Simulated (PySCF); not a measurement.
# NMR problem set

All values are calculated (PySCF 2.14.0 with density-fitted response routines): geometry: GFN2-xTB, shielding tensors at PBE0/pcSseg-1 (GIAO). Gas phase, no relativistic terms, fast rotation and ring inversion assumed for equivalent nuclei, one conformer.

δ = σ(ref) − σ, references computed at the same level: 1H (σref 31.72), 13C (σref 186.93) against TMS. Where no couplings were computed, multiplicities follow the n + 1 count of equivalent neighbours, and m marks all less simple cases (inequivalent or close neighbours, rings, F or P nearby). Shifts are as computed. Against solution values, carbons near 30 ppm lie about +3 ppm off and those near 130 ppm about +5 ppm. Of 1211 compounds with measured shifts, 218 miss one by over three times the rms of a fit or turn the order of signals round; such compounds aren't used in these exercises. OH and NH positions are gas-phase values without hydrogen bonding to other molecules.

(1) C$_{7}$H$_{9}$N. 1H NMR (600 MHz, computed): δ 7.02 (m, 2H), 6.45 (m, 2H), 5.15 (br s, 1H), 4.68 (br s, 1H), 2.25 (s, 3H). 13C{1H} NMR (computed): δ 145.8 (C), 120.1 (CH), 116.8 (CH), 97.9 (CH2), 23.2 (CH3). Give a structure.

(2) C$_{7}$H$_{9}$N. 1H NMR (300 MHz, computed): δ 11.06 (br s, 1H), 8.38 (s, 1H), 3.07 (m, 1H), 2.87 (m, 2H), 1.73 (m, 2H), 1.72 (m, 2H). 13C{1H} NMR (computed): δ 175.0, 55.7, 38.7, 37.8, 18.3. What is it?

(3) C$_{7}$H$_{9}$N. 1H NMR (600 MHz, computed): δ 5.56 (m, 1H), 5.19 (m, 1H), 2.89 (m, 1H), 1.84 (m, 3H), 1.45 (d, 3H). 13C{1H} NMR (computed): δ 217.0 (C), 125.9 (C), 96.1 (CH), 95.1 (CH), 29.1 (CH), 22.6 (CH3), 18.4 (CH3). Give a structure.

Results:

(1) SMILES C=C(C)n1cccc1. Rings plus π bonds: 4 (1 ring in the answer). 5 carbon signals for 7 carbons: some carbons are equivalent by symmetry or fast rotation. Carbon types of the structure: 1 × C, 4 × CH, 1 × CH2, 1 × CH3, which accounts for all hydrogens. δC 145.8: fully substituted alkene carbon; an sp2 carbon of a C=C bond. δC 120.1: aromatic CH next to a ring nitrogen. δC 116.8: aromatic CH. δC 97.9: terminal =CH2 carbon.

The data come from this structure; uniqueness wasn't tested.

(2) SMILES [H]/N=C/[C@]12C[C@@H]3[C@H](C1)[C@@H]32. The formula gives 4 degrees of unsaturation (3 rings in the answer). 5 carbon signals for 7 carbons: some carbons are equivalent by symmetry or fast rotation. Carbon types of the structure: 1 × C, 4 × CH, 2 × CH2, leaving 1 H on heteroatoms. δC 175.0: C=N carbon. δC 38.7, 18.3: three-membered-ring carbon. δC 37.8: sp3 CH2 in a ring; a saturated carbon with 2 carbon neighbours and no heteroatom attached. δH 11.06: hydrogen on an imine nitrogen; labile proton, position sensitive to the medium.

This is the structure that produced the data.

(3) `InChI=1S/C7H9N/c1-3-4-5-7(2)6-8/h3,5,7H,1-2H3/t4?,7-/m0/s1`. The formula gives 4 degrees of unsaturation (no ring in the answer). 7 carbon signals for 7 carbons: no two carbons are equivalent. Carbon types of the structure: 2 × C, 3 × CH, 2 × CH3, which accounts for all hydrogens. δC 217.0: central carbon of an allene; the central sp carbon of an allene is among the most deshielded carbons of hydrocarbons. δC 125.9: nitrile carbon; typical of a nitrile. δC 96.1, 95.1: terminal carbon of a cumulated C=C=C unit. δC 18.4: allylic methyl carbon; aliphatic region, no heteroatom directly attached.

This is the structure that produced the data.

Run times: 3 timed runs behind this (PBE0/pcSseg-1 NMR shielding; inputs of 17 atoms) took 23 to 99 s of wall time each, on one thread (processor not recorded).
